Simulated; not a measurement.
Question: Neutral americium: order these configurations by energy. Calculated with a radial shooting solver on a logarithmic mesh with Libxc functionals: non-relativistic Kohn-Sham, PBE, spin-polarised, spherical densities, point nucleus. Open shells are filled with parallel spins first. [Rn] 5f6 6d1 7s2; [Rn] 5f6 7s2 7p1; [Rn] 5f7 6d1 7s1; [Rn] 5f7 7s1 7p1; [Rn] 5f7 7s2; [Rn] 5f8 6d1; [Rn] 5f8 7p1; [Rn] 5f8 7s1.

Answer: From the lowest, in eV above it: [Rn] 5f8 7s1 0.000; [Rn] 5f7 7s2 1.403; [Rn] 5f8 7p1 1.436; [Rn] 5f7 6d1 7s1 1.478; [Rn] 5f8 6d1 1.559; [Rn] 5f7 7s1 7p1 2.732; [Rn] 5f6 6d1 7s2 10.811; [Rn] 5f6 7s2 7p1 13.990.

Cost: 8 timed runs behind this needed 0.25 to 4.1 s of wall time each (median 0.26 s), on one thread (processor not recorded).
